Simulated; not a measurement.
Calculated with an electronic-structure code (gas phase, PBE0-D4/def2-TZVP geometries, no zero-point term in ΔE). CBS: MP2 limit from def2 TZ/QZ plus the TZ coupled-cluster correction, frozen cores. This one scheme is used for every species. Each species was taken in one conformer, which may not be the lowest.

Reaction (cleavage of the P–Si bond): `C#C[SiH2]P` + `C[SiH2]O` → `C[SiH2]OP` + `C#C[SiH3]`

```tsv
species	MP2/def2-TZVPP energy (Eh)
`C#C[SiH2]P`	-708.89668
`C[SiH2]O`	-405.82701
`C[SiH2]OP`	-747.30515
`C#C[SiH3]`	-367.40561
```

Problem. Work out ΔE.

Solution. ΔE = (-747.30515) + (-367.40561) − (-708.89668) − (-405.82701) = 0.01293 Eh = +33.9 kJ/mol. CCSD(T)/CBS gives +32.8 kJ/mol.

Largest T1 diagnostic among the species: 0.014.

In def2-TZVPP, CCSD(T) changes the Hartree–Fock value by +22.6 kJ/mol (the triples alone add +3.1 kJ/mol) and MP2 changes it by +25.0 kJ/mol.

Wall-clock times of runs on species here: PBE0-D4/def2-TZVP vibrational analysis (3 runs), 29 s to 2.7 min each. They ran on 2 threads of Arm Neoverse V1 (where recorded). Some shared hosts; development build.
